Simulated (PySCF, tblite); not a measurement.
Isomers of C5H9FS2Si, one GFN2-xTB conformer each. Single-point energies are computed at PBE0/pcSseg-1 (PySCF, gas phase, no added dispersion term), electronic only.

Question: Rank them by PBE0/pcSseg-1 energy, lowest first (kJ/mol).
A. `[CH3:1][S:2][C@@H:3]1[CH2:4][Si@@H:5]([F:6])[CH2:7][C:8]1=[S:9]` with C1–S2–C3–C4 -165°, S2–C3–C4–Si5 -79°, C3–C4–Si5–F6 -133°, C4–Si5–C7–C8 2°, Si5–C7–C8–S9 -163°
B. `[CH2:1]=[CH:2][C@@H:3]1[SiH2:4][S:5][CH2:6][S:7][C@@H:8]1[F:9]` with C1–C2–C3–Si4 -104°, C2–C3–Si4–S5 180°, C3–Si4–S5–C6 49°, Si4–S5–C6–S7 -63°, S5–C6–S7–C8 72°
C. `[CH3:1]/[C:2](=[CH:3]\[F:4])[SiH:5]1[S:6][CH2:7][CH2:8][S:9]1` with C1–C2–Si5–S6 180°, C2–Si5–S6–C7 -139°, Si5–S6–C7–C8 47°, S6–C7–C8–S9 -60°, C7–C8–S9–Si5 37°

Answer: A (0.0), C (27.5), B (154.5).

As drawn, the lowest has an Si–F bond and a C=S bond, which the highest lacks; the highest has a C=C bond outside aromatic rings, which the lowest lacks. GFN2-xTB itself gives, in the same order: 0.0, 37.3, 131.2. Both levels put the same isomer lowest; measured from each level's own lowest isomer, the values differ by up to 23.3 kJ/mol (C=C[C@@H]1[SiH2]SCS[C@@H]1F: 131.2 against 154.5).

Q: Which frontier levels, dipoles and rotational constants go with these structures?

A: 
```tsv
SMILES	HOMO (eV, PBE0/pcSseg-1)	LUMO (eV)	dipole (D)	A, B, C (MHz)
CS[C@@H]1C[Si@@H](F)CC1=S	-6.37	-2.21	2.08	1474, 743.8, 561.3
C/C(=C\F)[SiH]1SCCS1	-7.06	-0.43	1.58	1606, 652.1, 533.0
C=C[C@@H]1[SiH2]SCS[C@@H]1F	-6.68	-0.54	1.65	1400, 847.3, 636.8
```

Q: What happens when harmonic zero-point energies from GFN2-xTB frequencies are added?

A: 
```csv
SMILES,ZPE (kJ/mol),electronic (kJ/mol),with ZPE (kJ/mol)
CS[C@@H]1C[Si@@H](F)CC1=S,334.6,0.0,0.0
C/C(=C\F)[SiH]1SCCS1,338.6,27.5,31.5
C=C[C@@H]1[SiH2]SCS[C@@H]1F,329.2,154.5,149.1
```

The zero-point energies span 9.4 kJ/mol. The order is unchanged.

Wall times with 18 atoms in the input: PBE0/pcSseg-1 NMR shielding in PySCF (3 runs), 39 to 97 s each. They ran on one thread of various Arm Neoverse and Intel Xeon processors. The times give a sense of scale. The hosts were shared, so the times are rough.
